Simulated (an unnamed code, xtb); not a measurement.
# Ranking isomers of CHS2Si

3 gas-phase structures of CHS2Si, found in a search over its isomers (lower ones may exist). Each was relaxed with GFN2-xTB:

A. `S=C[Si]=S`, a doublet
B. a doublet given by its coordinates
C. a doublet given by its coordinates

C (Å):

```xyz
5

C    -0.5132    0.3580    0.6937
S     0.4021   -0.6677   -0.2912
S    -0.1917    0.3068    2.3541
Si    1.3366   -1.2587    1.7057
H    -1.2575    1.0134    0.2859
```

Close contacts (Å): C1–S2 1.69, C1–S3 1.69, S2–Si4 2.28, S3–Si4 2.28, C1–H5 1.07.

B (Å):

```yaml
atoms:
  - { symbol: C, position_ang: [0.0572, -0.1909, -0.1376] }
  - { symbol: S, position_ang: [0.0228, -1.1112, -1.3981] }
  - { symbol: S, position_ang: [-1.4866, -0.2939, 2.7670] }
  - { symbol: Si, position_ang: [0.0428, 0.2635, 1.6150] }
  - { symbol: H, position_ang: [1.1860, 1.1150, 1.8592] }
```

Close contacts (Å): C1–S2 1.56, C1–Si4 1.81, S3–Si4 1.99, Si4–H5 1.45.

**Question.** Estimate their order in r2SCAN-D4/def2-SVP energy at these geometries, lowest first.

**Answer.** Calculated order at r2SCAN-D4/def2-SVP: C (0.0), B (63.0), A (90.7) kJ/mol.

Energies above the lowest of each column, in kJ/mol; the last columns are at B3LYP-D3(BJ)/6-311G** geometries and were run for some of them only (a dash: not run or not comparable):

| structure | GFN2-xTB | HF/STO-3G | r2SCAN-D4/def2-SVP | B3LYP-D3(BJ)/6-311G** | CCSD(T)/def2-SVP |
| --- | --- | --- | --- | --- | --- |
| C | 0.0 | 0.0 | 0.0 | 0.0 | 0.0 |
| B | 34.3 | 117.7 | 63.0 | 47.3 | 49.4 |
| A | 11.2 | 212.6 | 90.7 | – | – |

Every level run on C puts it lowest or level with the lowest. Some further structures that were screened fall inside this span and aren't listed. Flexible structures stand in one conformer each, not always the lowest. Frequencies (B3LYP-D3(BJ)/6-311G**) were run for B, C alone. Open shells are spin-unrestricted, some with notable spin contamination.

Programs: unnamed code, xtb 6.7.1 (Pople sets with spherical d functions).

Wall times with 5 atoms in the input: unnamed code (14 runs), 0.93 to 70 s each. They ran on 2 threads of Intel Xeon Platinum 8259CL (Skylake/Cascade Lake). The times give a sense of scale. The hosts were shared, and the unnamed code was a development build.
